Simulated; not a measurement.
Neutral copernicium inside a hard spherical wall (all orbitals vanish at R), configuration held at [Rn] 5f14 6d10 7s2 and not refilled when levels cross. Calculated with a radial shooting solver on a logarithmic mesh with Libxc functionals: scalar-relativistic Kohn-Sham, PBE, spin-polarised, spherical densities, point nucleus. Eigenvalues in eV for spin up, with the zero of energy where the potential of the charges vanishes at infinity; a dash marks a level that is unbound or too diffuse for the functional's potential to be trusted. A positive occupied level is held by the wall or, in an anion where self-interaction has pushed it up, behind a barrier. The pressure on the wall is -dE/dV.

R (bohr),E (hartree),kinetic (hartree),e(5f),e(6p),e(7s),e(6d),"e(7p, empty)","e(7d, empty)",pressure (GPa)
free,-47070.1458,63574.967,-72.361,-61.017,-9.443,-8.016,-,-,0
15,-47070.1458,63574.968,-72.361,-61.017,-9.443,-8.016,-0.815,-,< 0.0001
12,-47070.1458,63574.967,-72.361,-61.017,-9.442,-8.016,-0.782,2.248,< 0.0001
10,-47070.1458,63574.967,-72.359,-61.015,-9.441,-8.014,-0.691,3.108,0.000770
8,-47070.1453,63574.974,-72.327,-60.984,-9.415,-7.986,-0.359,4.931,0.0307
6,-47070.1327,63575.097,-71.901,-60.572,-9.054,-7.615,1.117,9.935,1.37
3.5,-47069.2637,63580.130,-62.455,-52.001,0.607,0.459,19.722,46.185,308
2,-47049.2443,63666.813,-2.597,1.072,109.44,66.521,178.43,255.26,31300
1.5,-46983.3834,63918.768,86.551,106.24,354.82,205.41,485.05,606.70,286000

Timing: 9 timed runs behind this took 0.36 to 0.44 s of wall time each (median 0.41 s), on one thread (processor not recorded).
